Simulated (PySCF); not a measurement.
One of the candidates below gave these computed data.

All candidates are C9H16.

| technique | computed result |
| --- | --- |
| 1H NMR | chemical shifts (computed TMS as zero) by class: 2.10 (2 H), 1.78 (2 H), 1.53 (2 H), 1.52 (1 H), 1.47 (1 H), 1.46 (2 H), 1.14 (1 H), 0.97 (2 H), 0.89 (3 H) ppm [GIAO PBE0/pcSseg-1] |
| Rotational structure | rotational constants A, B, C: 2.690, 1.464, 1.306 GHz [GFN2-xTB] |
| 13C NMR | chemical shifts (computed TMS as zero) by class: 45.4 (2 C), 41.7 (1 C), 38.7 (2 C), 31.8 (2 C), 28.7 (1 C), 25.2 (1 C) ppm [GIAO PBE0/pcSseg-1] |
| Dipole | 0.09 D [PBE0/pcSseg-1] |

The electronic properties come from PySCF, for the isolated species, density fitting. Levels stand in brackets. Geometry: GFN2-xTB; no solvent, vibrations or thermal averaging. Each NMR value is the plain mean over a class of atoms that symmetry, rotation or inversion makes alike.

Task: Which candidate is it?
A. `C1C[C@H]2CCC[C@@H](C1)C2`
B. `C=C(C)/C=C\C(C)(C)C`
C. `C[C@@H]1C[C@H]2CC[C@@H](C1)C2`
D. `CC[C@@H]1C[C@H]2CC[C@@H]1C2`

Result: C. It is `C[C@@H]1C[C@H]2CC[C@@H](C1)C2`. Numbering: `[CH3:1][C@@H:2]1[CH2:3][C@H:4]2[CH2:5][CH2:6][C@@H:7]([CH2:8]1)[CH2:9]2`. Its formula, C9H16, gives 2 degrees of unsaturation: 2 rings and 0 π bonds in the structure found. 9 carbons fall into 6 classes; from least to most shielded: ring CH2 carbon [C3/C8] (45.4 ppm, 2 C), ring CH2 carbon [C9] (41.7 ppm), sp3 carbon at a ring junction [C4/C7] (38.7 ppm, 2 C), ring CH2 carbon [C5/C6] (31.8 ppm, 2 C), sp3 CH carbon [C2] (28.7 ppm), methyl carbon [C1] (25.2 ppm). Hydrogen classes from least to most shielded: 2 H on 2 like atoms (sp3 carbon at a ring junction), C4/C7 (2.10 ppm), 2 H on 2 ring CH2 carbons, C5/C6 (1.78 ppm), 2 H on 2 ring CH2 carbons, C3/C8 (1.53 ppm), 1 H on a ring CH2 carbon, C9 (1.52 ppm), 1 H on an sp3 CH carbon, C2 (1.47 ppm), 2 H on 2 ring CH2 carbons, C5/C6 (1.46 ppm), 1 H on a ring CH2 carbon, C9 (1.14 ppm), 2 H on 2 ring CH2 carbons, C3/C8 (0.97 ppm), 3 H on a methyl carbon, C1 (0.89 ppm). The optimised geometry has point group Cs and is an asymmetric top.

The others, at the same levels:
- `CC[C@@H]1C[C@H]2CC[C@@H]1C2` fails: it has 9 carbon classes against 6; its computed 13C shifts are 47.3 (1 C), 47.1 (1 C), 40.5 (1 C), 39.8 (1 C), 37.0 (1 C), 34.3 (1 C), 33.3 (1 C), 31.6 (1 C), 13.7 (1 C) ppm, 1H shifts are 2.12 (1 H), 1.75 (1 H), 1.60 (1 H), 1.59 (1 H), 1.53 (1 H), 1.35 (1 H), 1.22 (1 H), 1.21 (1 H), 1.14 (1 H), 1.05 (1 H), 1.03 (1 H), 0.96 (1 H), 0.93 (1 H), 0.91 (3 H) ppm and rotational constant A is 3.322 GHz (against 2.690 GHz).
- `C=C(C)/C=C\C(C)(C)C` fails: it has 7 carbon classes against 6; its computed 13C shifts are 155.3 (1 C), 148.7 (1 C), 137.5 (1 C), 121.6 (1 C), 36.9 (1 C), 32.3 (3 C), 27.8 (1 C) ppm, 1H shifts are 6.14 (1 H), 5.67 (1 H), 5.32 (1 H), 5.18 (1 H), 1.96 (3 H), 1.20 (9 H) ppm and smallest rotational constant is 0.946 GHz (against 1.306 GHz).
- `C1C[C@H]2CCC[C@@H](C1)C2` fails: it has 4 carbon classes against 6; its computed 13C shifts are 32.9 (4 C), 30.5 (1 C), 28.1 (2 C), 20.2 (2 C) ppm, 1H shifts are 1.89 (2 H), 1.64 (4 H), 1.57 (2 H), 1.38 (2 H), 1.38 (2 H), 1.28 (4 H) ppm and rotational constant A is 2.249 GHz (against 2.690 GHz).

Each candidate is one conformer, not necessarily the lowest. Dipoles, sizes and rotational constants follow the conformer. The torsions of the flexible species, by atom-mapped SMILES:
- `[CH2:1]=[C:2]([CH3:3])/[CH:4]=[CH:5]\[C:6]([CH3:7])([CH3:8])[CH3:9]`: C1–C2–C4–C5 -70°, C4–C5–C6–C7 -143°

The conformers of `C[C@@H]1C[C@H]2CC[C@@H](C1)C2`, `CC[C@@H]1C[C@H]2CC[C@@H]1C2` and `C1C[C@H]2CCC[C@@H](C1)C2` aren't listed.

Run times: 4 timed runs behind this (PBE0/pcSseg-1 NMR shielding; inputs of 25 atoms) took 48 to 90 s of wall time each, on one thread (processor not recorded).
